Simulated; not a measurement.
Si(NMe2)2H2 (C4H14N2Si). Total charge 0; singlet. Geometry PBE-D4/def2-SVP, basis def2-TZVP.

| atom | x (Å) | y (Å) | z (Å) |
| --- | --- | --- | --- |
| C1 | 2.083 | -0.385 | -1.207 |
| C2 | 0.883 | -2.269 | -0.244 |
| C3 | -1.082 | 2.185 | -0.178 |
| C4 | -2.298 | 0.300 | 0.765 |
| N5 | 1.278 | -0.882 | -0.109 |
| N6 | -1.028 | 0.985 | 0.634 |
| Si7 | 0.492 | 0.201 | 1.025 |
| H8 | 3.009 | -0.995 | -1.336 |
| H9 | 2.397 | 0.661 | -1.017 |
| H10 | 1.545 | -0.402 | -2.188 |
| H11 | 0.319 | -2.602 | 0.652 |
| H12 | 0.237 | -2.458 | -1.138 |
| H13 | 1.774 | -2.934 | -0.344 |
| H14 | -1.372 | 1.985 | -1.240 |
| H15 | -0.095 | 2.691 | -0.191 |
| H16 | -1.825 | 2.912 | 0.228 |
| H17 | -2.201 | -0.573 | 1.441 |
| H18 | -3.076 | 0.973 | 1.197 |
| H19 | -2.700 | -0.073 | -0.211 |
| H20 | 1.466 | 1.327 | 1.230 |
| H21 | 0.194 | -0.649 | 2.228 |

```
run  HOMO (eV)  LUMO (eV)
  A      -4.82      -0.42
  B      -8.62       2.73
  C      -5.97       0.65
  D      -4.71      -0.16
  E      -8.26       2.12
  F      -4.93       0.32
```

LC-ωPBE has ω = 0.4 bohr⁻¹. Another isomer (singlet) lies 1.49 eV lower at PBE0-D4/def2-TZVP; other spin states weren't run for this one.

Question: The runs used LC-ωPBE, LDA (SPW92), PBE, PBE0, r2SCAN, ωB97M-V. Estimate which is which.

Answer: A LDA (SPW92) (0 % exact exchange); B LC-ωPBE (range-separated); C PBE0 (25 % exact exchange); D PBE (0 % exact exchange); E ωB97M-V (range-separated); F r2SCAN (0 % exact exchange). Exact exchange lowers occupied and raises empty levels; among semilocal functionals meta-GGAs tend to open the gap a little, and such runs are hard to tell apart. The gap grows from 4.40 eV (LDA (SPW92)) to 11.35 eV (LC-ωPBE).

Cost: 6 timed runs behind this (inputs of 21 atoms) needed 3 to 22 s of wall time each (median 7.8 s), on 4 threads of Arm Neoverse V1. Of these: PBE-D4/def2-TZVP single point, 6 s; PBE0-D4/def2-TZVP single point, 7.5 s; LC-wPBE/def2-TZVP single point, 8 s; wB97M-V/def2-TZVP single point, 22 s. Launch command: `dft run in.yaml --threads 4 --pin off --events-out ev --progress --plain --max-ram 4787MiB`. This isn't a like-for-like benchmark. The hosts were shared with other jobs. The program was a development build.
